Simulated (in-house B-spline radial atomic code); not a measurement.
The outermost shell (largest non-relativistic mean radius) with and without relativity; Dirac values are averaged over j. Computed with a radial B-spline atomic code at the basis-set limit: non-relativistic Hartree-Fock and Dirac-Hartree-Fock, averages of the configuration (point nuclei without relativity, finite nuclei with it).

For ions that NIST doesn't list, the configuration is carried over from the isoelectronic series.

| ion | configuration | outermost shell | radius non-relativistic (bohr) | radius Dirac (bohr) | radius change (%) | level non-relativistic (eV) | level Dirac (eV) | spin-orbit splitting (eV) |
| --- | --- | --- | --- | --- | --- | --- | --- | --- |
| Cr3+ | [Ar] 3d3 | 3d | 1.0915 | 1.0957 | 0.38854 | -48.712 | -48.439 | 0.099307 |
| Ni3+ | [Ar] 3d7 | 3d | 0.88164 | 0.88508 | 0.39017 | -58.580 | -58.196 | 0.28375 |
| Tc3+ | [Kr] 4d4 | ? | ? | ? | ? | ? | ? | ? |
| Cd3+ | [Kr] 4d9 | 4d | 1.1822 | 1.1904 | 0.69747 | -54.824 | -54.083 | 0.82781 |
| Pr3+ | [Xe] 4f2 | ? | ? | ? | ? | ? | ? | ? |
| Eu3+ | [Xe] 4f6 | ? | ? | ? | ? | ? | ? | ? |
| Lu3+ | [Xe] 4f14 | 5p | 1.433 | 1.3801 | -3.6901 | -62.582 | -65.179 | 7.4522 |
| Po3+ | [Xe] 4f14 5d10 6s2 6p1 | 6p | 2.4712 | 2.3824 | -3.5938 | -33.632 | -34.542 | 3.5354 |
| No3+ | [Rn] 5f13 | 6p | 1.6244 | 1.4921 | -8.1428 | -56.581 | -63.528 | 19.616 |
| Og3+ | [Rn] 5f14 6d10 7s2 7p3 | 7p | 2.5089 | 2.3195 | -7.5493 | -34.788 | -37.769 | 13.337 |

**Question.** Fill in the row of Tc3+.

**Answer.** outermost shell: 4d; radius non-relativistic (bohr): 1.5015; radius Dirac (bohr): 1.5144; radius change (%): 0.85594; level non-relativistic (eV): -42.085; level Dirac (eV): -41.534; spin-orbit splitting (eV): 0.32498.

**Question.** Fill in the row of Pr3+.

**Answer.** outermost shell: 5p; radius non-relativistic (bohr): 1.7176; radius Dirac (bohr): 1.6889; radius change (%): -1.6685; level non-relativistic (eV): -52.224; level Dirac (eV): -52.953; spin-orbit splitting (eV): 3.3279.

**Question.** Fill in the row of Eu3+.

**Answer.** outermost shell: 5p; radius non-relativistic (bohr): 1.6038; radius Dirac (bohr): 1.5664; radius change (%): -2.3316; level non-relativistic (eV): -55.987; level Dirac (eV): -57.262; spin-orbit splitting (eV): 4.4557.

Timing: 20 timed runs behind this needed 0.04 to 2.2 s of wall time each (median 0.69 s), on one thread (processor not recorded).
